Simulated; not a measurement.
Correlation energies of C₂H₈O₂Si (`C[SiH2]C(O)O`) by basis set

```xyz
13

C    -0.4951   -1.9096   -0.0217
Si   -0.8836   -0.1054    0.2625
C     0.7325    0.9096    0.1771
O     0.4406    2.2321    0.5421
O     1.3205    0.8343   -1.1053
H    -1.4092   -2.5050   -0.0739
H     0.0521   -2.0369   -0.9584
H     0.1208   -2.3082    0.7881
H    -1.5598    0.0990    1.5713
H    -1.7553    0.4205   -0.8283
H     1.4960    0.4795    0.8397
H     1.2649    2.7313    0.5498
H     0.6755    1.1589   -1.7430
```

Total charge 0; spin multiplicity 1. The structure was optimised at the PBE0-D4/def2-TZVP level. It is one conformer, not always the lowest. Frozen core, restricted reference, the Gaussian-basis code of the program. CBS rows extrapolate triple and quadruple zeta; past MP2 they add the triple-zeta difference.

| basis | HF (Eh) | MP2 corr. |
| --- | --- | --- |
| def2-TZVPP | -519.15647 | -0.95834 |
| def2-QZVPP | -519.17638 | -1.02950 |

Q: Estimate the CCSD correlation energy and the (T) correction in each basis where they were run (hartree).

A: 
```csv
basis,CCSD corr.,(T)
def2-TZVPP,-1.00226,-0.03714
CBS(def2),-1.12613,as TZ
```

Wall times of runs on this molecule (13 atoms): PBE0-D4/def2-TZVPP single point, 2.5 s; MP2/def2-QZVPP single point, 21 s; PBE0-D4/def2-TZVP relaxation, 22 s. They ran on 4 threads of Intel Xeon Platinum 8488C. The hosts were shared with other jobs. The program was a development build.
